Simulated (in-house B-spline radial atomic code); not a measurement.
Ac³⁺ is squeezed into an impenetrable sphere of radius R (the orbitals vanish at R). Computed with an all-electron radial atomic-structure program (B-spline basis): Dirac-Hartree-Fock, average of configuration, Fermi nucleus of rms radius 5.66974 fm.

Energies in eV above the free ion in [Xe] 4f14 5d10 6s2 6p6:

```tsv
R (bohr)	highest level (eV)	[Xe] 4f14 5d10 6s2 6p6	[Xe] 4f14 5d9 5f1 6s2 6p6	[Xe] 4f14 5d10 6s1 6p6 6f1
9.08	-44.4	0	84.8	58.76
6.09	-44.4	0.01039	84.81	62.15
5.38	-44.3	0.07601	84.89	64.95
4.46	-43.9	0.8906	85.74	72.63
3.36	-39.5	14.14	99.18	106.5
2.83	-30.5	51.51	137.3	166.2
2.51	-17.9	113.5	200.7	249.9
2.02	31.8	404.7	498.3	595.4
1.99	37.2	439.2	533.5	634.4
1.58	175	1443	1553	1715
```

Question: Does [Xe] 4f14 5d9 5f1 6s2 6p6 fall below [Xe] 4f14 5d10 6s2 6p6 under compression?

Answer: No, it stays above over the whole range.

Question: Does [Xe] 4f14 5d10 6s1 6p6 6f1 fall below [Xe] 4f14 5d10 6s2 6p6 under compression?

Answer: No, it stays above over the whole range.

The highest level is first positive in the row R = 2.02 bohr, pushed up by confinement above the zero of the free ion's potential. Each configuration is held fixed and needn't be the lowest in the sphere.

Time and hardware: 31 timed runs behind this took 0.89 to 1.9 s of wall time each (median 1.1 s), on one thread (processor not recorded).
